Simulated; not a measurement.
# Nudged elastic band run: C3H7AlFNO

The input (input.yaml):

```yaml
crystal:
  periodic: [false, false, false]
  atoms:
    - { symbol: C, position_ang: [-0.374412, -1.142056, 1.423271] }
    - { symbol: C, position_ang: [0.238361, -0.974892, -0.02003] }
    - { symbol: F, position_ang: [1.613371, -1.297012, -0.010718] }
    - { symbol: "N", position_ang: [0.042764, 0.437932, -0.550995] }
    - { symbol: Al, position_ang: [0.867521, 1.875318, 0.129968] }
    - { symbol: C, position_ang: [-0.737311, 0.456136, -1.772962] }
    - { symbol: O, position_ang: [-1.257447, -0.563423, -2.31314] }
    - { symbol: H, position_ang: [-0.232365, -2.181156, 1.775316] }
    - { symbol: H, position_ang: [-1.457669, -0.921983, 1.396025] }
    - { symbol: H, position_ang: [0.117285, -0.455349, 2.138024] }
    - { symbol: H, position_ang: [-0.332867, -1.614424, -0.765205] }
    - { symbol: H, position_ang: [1.682863, 1.669525, 1.380532] }
    - { symbol: H, position_ang: [0.640962, 3.166356, -0.614367] }
    - { symbol: H, position_ang: [-0.823956, 1.515529, -2.16702] }
basis:
  gaussian: { orbitals: STO-3G }
hamiltonian:
  xc: pbe
neb:
  order_check: false
  images: 9
  f_tol: 0.05
  max_iterations: 47
  final_atoms:
    - { symbol: C, position_ang: [-0.36386595, -1.25001024, 1.40713165] }
    - { symbol: C, position_ang: [0.07153239, -0.69629555, 0.0174644] }
    - { symbol: F, position_ang: [1.55033646, -0.34104748, 0.14394623] }
    - { symbol: "N", position_ang: [-0.455248, 0.62739295, -0.38440084] }
    - { symbol: Al, position_ang: [1.13720362, 1.50678135, 0.09622] }
    - { symbol: C, position_ang: [-1.02502481, 0.56042607, -1.72409807] }
    - { symbol: O, position_ang: [-1.31879178, -0.51384824, -2.32753596] }
    - { symbol: H, position_ang: [0.2393363, -2.13687644, 1.68102313] }
    - { symbol: H, position_ang: [-1.42686665, -1.55043025, 1.33988004] }
    - { symbol: H, position_ang: [-0.26067519, -0.47512901, 2.18969415] }
    - { symbol: H, position_ang: [-0.07176272, -1.44892854, -0.8155847] }
    - { symbol: H, position_ang: [1.2287112, 1.92462713, 1.54219273] }
    - { symbol: H, position_ang: [1.90512641, 2.15891335, -1.02554257] }
    - { symbol: H, position_ang: [-1.22291128, 1.60492591, -2.1116912] }
  initial_path:
    images:
      - { positions_ang: [[-0.374412, -1.142056, 1.423271], [0.238361, -0.974892, -0.02003], [1.613371, -1.297012, -0.010718], [0.042764, 0.437932, -0.550995], [0.867521, 1.875318, 0.129968], [-0.737311, 0.456136, -1.772962], [-1.257447, -0.563423, -2.31314], [-0.232365, -2.181156, 1.775316], [-1.457669, -0.921983, 1.396025], [0.117285, -0.455349, 2.138024], [-0.332867, -1.614424, -0.765205], [1.682863, 1.669525, 1.380532], [0.640962, 3.166356, -0.614367], [-0.823956, 1.515529, -2.16702]] }
      - { positions_ang: [[-0.38234755, -1.16943246, 1.39759996], [0.27945249, -0.99233703, -0.00216665], [1.63850146, -1.26508351, 0.08248627], [0.08602476, 0.39870802, -0.55811029], [0.90044566, 1.86784487, 0.10991041], [-0.75061207, 0.43971622, -1.74213485], [-1.29245129, -0.57842696, -2.25230923], [-0.23243089, -2.18562314, 1.76990168], [-1.47132213, -0.97256905, 1.31858026], [0.03976051, -0.45124553, 2.12063971], [-0.36535964, -1.48122508, -0.80995536], [1.76433386, 1.69336259, 1.35882578], [0.63744212, 3.187548, -0.62067938], [-0.86433729, 1.47926407, -2.14388932]] }
      - { positions_ang: [[-0.39028311, -1.19680893, 1.37192892], [0.32054397, -1.00978206, 0.01569671], [1.66363192, -1.23315502, 0.17569053], [0.12928552, 0.35948404, -0.56522557], [0.93337033, 1.86037174, 0.08985283], [-0.76391314, 0.42329644, -1.7113077], [-1.32745557, -0.59343091, -2.19147846], [-0.23249677, -2.19009029, 1.76448735], [-1.48497527, -1.02315509, 1.24113553], [-0.03776399, -0.44714206, 2.10325543], [-0.39785229, -1.34802616, -0.85470572], [1.84580473, 1.71720017, 1.33711956], [0.63392224, 3.20873999, -0.62699176], [-0.90471857, 1.44299914, -2.12075864]] }
      - { positions_ang: [[-0.39821866, -1.22418539, 1.34625788], [0.36163546, -1.02722709, 0.03356006], [1.68876239, -1.20122653, 0.2688948], [0.17254627, 0.32026005, -0.57234086], [0.96629499, 1.85289861, 0.06979524], [-0.7772142, 0.40687666, -1.68048055], [-1.36245986, -0.60843487, -2.13064769], [-0.23256266, -2.19455743, 1.75907303], [-1.4986284, -1.07374114, 1.16369079], [-0.11528848, -0.44303859, 2.08587114], [-0.43034493, -1.21482724, -0.89945608], [1.92727559, 1.74103776, 1.31541335], [0.63040235, 3.22993199, -0.63330414], [-0.94509986, 1.40673421, -2.09762796]] }
      - { positions_ang: [[-0.40615421, -1.25156186, 1.32058684], [0.40272695, -1.04467212, 0.05142341], [1.71389285, -1.16929805, 0.36209906], [0.21580703, 0.28103607, -0.57945614], [0.99921965, 1.84542548, 0.04973766], [-0.79051527, 0.39045688, -1.64965339], [-1.39746415, -0.62343883, -2.06981692], [-0.23262854, -2.19902457, 1.7536587], [-1.51228153, -1.12432718, 1.08624605], [-0.19281297, -0.43893512, 2.06848685], [-0.46283758, -1.08162832, -0.94420644], [2.00874645, 1.76487535, 1.29370713], [0.62688247, 3.25112399, -0.63961653], [-0.98548114, 1.37046928, -2.07449728]] }
      - { positions_ang: [[-0.41408976, -1.27893832, 1.2949158], [0.44381843, -1.06211715, 0.06928677], [1.73902331, -1.13736956, 0.45530333], [0.25906779, 0.24181209, -0.58657143], [1.03214432, 1.83795235, 0.02968007], [-0.80381634, 0.3740371, -1.61882624], [-1.43246843, -0.63844278, -2.00898615], [-0.23269443, -2.20349172, 1.74824438], [-1.52593467, -1.17491323, 1.00880131], [-0.27033747, -0.43483165, 2.05110257], [-0.49533022, -0.9484294, -0.9889568], [2.09021732, 1.78871293, 1.27200091], [0.62336259, 3.27231598, -0.64592891], [-1.02586243, 1.33420435, -2.0513666]] }
      - { positions_ang: [[-0.404045, -1.2731527, 1.31735897], [0.36936122, -0.98895283, 0.05892229], [1.70128594, -0.97810514, 0.39303191], [0.11620463, 0.31892826, -0.54613731], [1.05315618, 1.77171815, 0.04298806], [-0.84805804, 0.4113149, -1.63988061], [-1.4097331, -0.61352388, -2.07269611], [-0.13828828, -2.19016866, 1.73480013], [-1.50612107, -1.25001664, 1.07501706], [-0.26840501, -0.44289112, 2.07882088], [-0.41061672, -1.04852923, -0.95428238], [1.91791609, 1.81589577, 1.32603927], [0.87971535, 3.04963546, -0.72185164], [-1.0652722, 1.38834866, -2.06343152]] }
      - { positions_ang: [[-0.39400024, -1.26736709, 1.33980214], [0.29490402, -0.91578851, 0.04855782], [1.66354857, -0.81884073, 0.33076049], [-0.02665853, 0.39604443, -0.50570319], [1.07416804, 1.70548395, 0.05629604], [-0.89229973, 0.44859269, -1.66093497], [-1.38699777, -0.58860497, -2.13640607], [-0.04388214, -2.17684561, 1.72135588], [-1.48630746, -1.32512004, 1.1412328], [-0.26647255, -0.45095059, 2.1065392], [-0.32590322, -1.14862906, -0.91960796], [1.74561487, 1.84307861, 1.38007764], [1.13606812, 2.82695493, -0.79777437], [-1.10468197, 1.44249297, -2.07549644]] }
      - { positions_ang: [[-0.38395547, -1.26158147, 1.36224531], [0.22044681, -0.84262419, 0.03819334], [1.6258112, -0.65957631, 0.26848907], [-0.16952168, 0.4731606, -0.46526907], [1.0951799, 1.63924975, 0.06960403], [-0.93654142, 0.48587048, -1.68198934], [-1.36426244, -0.56368606, -2.20011604], [0.05052401, -2.16352255, 1.70791163], [-1.46649386, -1.40022344, 1.20744855], [-0.2645401, -0.45901007, 2.13425752], [-0.24118972, -1.24872889, -0.88493354], [1.57331365, 1.87026145, 1.434116], [1.39242088, 2.6042744, -0.87369711], [-1.14409174, 1.49663729, -2.08756136]] }
      - { positions_ang: [[-0.37391071, -1.25579586, 1.38468848], [0.1459896, -0.76945987, 0.02782887], [1.58807383, -0.5003119, 0.20621765], [-0.31238484, 0.55027678, -0.42483496], [1.11619176, 1.57301555, 0.08291202], [-0.98078312, 0.52314827, -1.70304371], [-1.34152711, -0.53876715, -2.263826], [0.14493016, -2.15019949, 1.69446738], [-1.44668025, -1.47532685, 1.27366429], [-0.26260764, -0.46706954, 2.16197583], [-0.15647622, -1.34882871, -0.85025912], [1.40101243, 1.89744429, 1.48815437], [1.64877364, 2.38159388, -0.94961984], [-1.18350151, 1.5507816, -2.09962628]] }
      - { positions_ang: [[-0.36386595, -1.25001024, 1.40713165], [0.07153239, -0.69629555, 0.0174644], [1.55033646, -0.34104748, 0.14394623], [-0.455248, 0.62739295, -0.38440084], [1.13720362, 1.50678135, 0.09622], [-1.02502481, 0.56042607, -1.72409807], [-1.31879178, -0.51384824, -2.32753596], [0.2393363, -2.13687644, 1.68102313], [-1.42686665, -1.55043025, 1.33988004], [-0.26067519, -0.47512901, 2.18969415], [-0.07176272, -1.44892854, -0.8155847], [1.2287112, 1.92462713, 1.54219273], [1.90512641, 2.15891335, -1.02554257], [-1.22291128, 1.60492591, -2.1116912]] }
```

Launched with:

```bash
$ dft run input.yaml --threads 1 --pin off --max-ram 2048MiB --backend cpu --events-out ev --progress --plain --runs-dir out
```

Output, in part (warnings, iteration lines, the closing report on the highest movable image, with atoms numbered from 0):

```
NEB end point (image 0): max|allowed force component| = 1.833e-2 eV/Å (the criterion of neb.relax_end_points is 1.000e-2)
NEB end point (image 10): max|allowed force component| = 1.755e-2 eV/Å (the criterion of neb.relax_end_points is 1.000e-2)
NEB iter   1: max|band force component| = 8.433e0 eV/Å  barrier→ = 5.2025 eV  barrier← = 6.1005 eV  Δτ_max = 0.2000 Å  (290 SCF iters)
NEB iter   2: max|band force component| = 5.361e0 eV/Å  barrier→ = 1.7227 eV  barrier← = 2.6207 eV  Δτ_max = 0.1985 Å  (279 SCF iters)
NEB iter   3: max|band force component| = 2.586e0 eV/Å  barrier→ = 0.7728 eV  barrier← = 1.6709 eV  Δτ_max = 0.1999 Å  (276 SCF iters)
NEB iter   4: max|band force component| = 1.652e0 eV/Å  barrier→ = 0.3844 eV  barrier← = 1.2824 eV  Δτ_max = 0.1994 Å  (278 SCF iters)
NEB iter   5: max|band force component| = 1.218e0 eV/Å  barrier→ = 0.2456 eV  barrier← = 1.1437 eV  Δτ_max = 0.2000 Å  (277 SCF iters)
NEB iter   6: max|band force component| = 1.477e0 eV/Å  barrier→ = 0.1389 eV  barrier← = 1.0369 eV  Δτ_max = 0.1029 Å  (264 SCF iters)
NEB iter   7: max|band force component| = 1.399e0 eV/Å  barrier→ = 0.0651 eV  barrier← = 0.9631 eV  Δτ_max = 0.1007 Å  (260 SCF iters)
NEB iter   8: max|band force component| = 9.786e-1 eV/Å  barrier→ = 0.0345 eV  barrier← = 0.9325 eV  Δτ_max = 0.0998 Å  (241 SCF iters)
NEB iter   9: max|band force component| = 5.490e-1 eV/Å  barrier→ = 0.0298 eV  barrier← = 0.9278 eV  Δτ_max = 0.0336 Å  (255 SCF iters)
NEB iter  10: max|band force component| = 2.241e-1 eV/Å  barrier→ = 0.0246 eV  barrier← = 0.9226 eV  CI = image 3  Δτ_max = 0.0781 Å  (247 SCF iters)
NEB iter  11: max|band force component| = 5.800e-1 eV/Å  barrier→ = 0.0313 eV  barrier← = 0.9294 eV  CI = image 3  Δτ_max = 0.0390 Å  (259 SCF iters)
NEB iter  12: max|band force component| = 5.432e-1 eV/Å  barrier→ = 0.0355 eV  barrier← = 0.9336 eV  CI = image 3  Δτ_max = 0.0391 Å  (252 SCF iters)
NEB iter  13: max|band force component| = 1.362e-1 eV/Å  barrier→ = 0.0295 eV  barrier← = 0.9276 eV  CI = image 3  Δτ_max = 0.0281 Å  (249 SCF iters)
NEB iter  14: max|band force component| = 3.336e-2 eV/Å  barrier→ = 0.0291 eV  barrier← = 0.9271 eV  CI = image 3  Δτ_max = 0.0000 Å  (459 SCF iters)
Total energy: -15856.36465164 eV, -582.7106531177 hartree
Atom 0 at    -0.416338    -1.204781     1.411668 Å, force    -0.004521     0.001292     0.002195 eV/Å
Atom 1 at     0.231279    -0.882944     0.013920 Å, force    -0.001015     0.004024    -0.004001 eV/Å
Atom 2 at     1.650510    -0.911306     0.105078 Å, force     0.003881     0.001814     0.002605 eV/Å
Atom 3 at    -0.122237     0.500994    -0.489483 Å, force     0.011192     0.002250    -0.003251 eV/Å
Atom 4 at     0.985165     1.802936     0.072052 Å, force    -0.013667     0.008128     0.010752 eV/Å
Atom 5 at    -0.858326     0.482044    -1.737186 Å, force    -0.004122    -0.024913    -0.004657 eV/Å
Atom 6 at    -1.317268    -0.561311    -2.287116 Å, force    -0.004777     0.016241     0.004529 eV/Å
Atom 7 at    -0.139913    -2.226738     1.732885 Å, force     0.005042     0.000830    -0.001047 eV/Å
Atom 8 at    -1.517280    -1.142831     1.329308 Å, force     0.000152    -0.005019    -0.001680 eV/Å
Atom 9 at    -0.070098    -0.484026     2.176203 Å, force    -0.003915     0.001208     0.000617 eV/Å
Atom 10 at    -0.161768    -1.599722    -0.771564 Å, force     0.000435    -0.001181    -0.001003 eV/Å
Atom 11 at     1.706712     1.609741     1.381070 Å, force     0.002576    -0.002620    -0.001332 eV/Å
Atom 12 at     0.995405     3.052092    -0.772832 Å, force     0.009527    -0.005046    -0.006121 eV/Å
Atom 13 at    -0.978742     1.536353    -2.135303 Å, force    -0.000787     0.002991     0.002394 eV/Å
Dipole moment:     0.187593     0.224680     0.319615 e Å
```

The run converged. A vibrational analysis at the climbing image gives one clearly imaginary mode, 148i cm⁻¹: a first-order saddle point. Limits of this set-up: minimal basis.

Final band (atoms are numbered from 1 in the order of the input):

```
image  path coordinate (Å)  energy (eV)  F3–Al5 (Å)
    0                 0.00        0.000        3.26
    1                 0.27        0.003        3.17
    2                 0.55        0.016        3.01
    3                 0.82        0.029        2.79
    4                 1.13       -0.036        2.48
    5                 1.44       -0.295        2.17
    6                 1.74       -0.562        1.99
    7                 2.05       -0.734        1.93
    8                 2.36       -0.842        1.91
    9                 2.66       -0.889        1.90
   10                 2.97       -0.898        1.89
```

Run time: 8.3 min on 1 thread of Arm Neoverse V1 (shared host), peak memory 0.11 GiB.
